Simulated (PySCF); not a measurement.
Precursor series Ti CH3-H. All species are isolated molecules in the gas phase.

All values below come from PBE-D3(BJ)/def2-TZVP // PBE-D3(BJ)/def2-SVP (PySCF). 

| species | HOMO (eV) | charge on the central atom (meta-Löwdin) (e) | LUMO (eV) |
|---|---|---|---|
| 0 of 4 CH3 replaced by H ([Ti(CH3)4]) | ? | 1.21 | -2.65 |
| 1 of 4 CH3 replaced by H ([Ti(CH3)3(H)]) | -6.34 | ? | -2.89 |
| 3 of 4 CH3 replaced by H ([Ti(CH3)(H)3]) | -6.96 | 0.97 | -3.72 |
| 4 of 4 CH3 replaced by H ([Ti(H)4]) | ? | 0.92 | -4.32 |

**Question.** Complete the blanks.

**Answer.** 
- 0 of 4 CH3 replaced by H ([Ti(CH3)4]), HOMO (eV): -6.14
- 1 of 4 CH3 replaced by H ([Ti(CH3)3(H)]), charge on the central atom (meta-Löwdin) (e): 1.10
- 4 of 4 CH3 replaced by H ([Ti(H)4]), HOMO (eV): -7.43
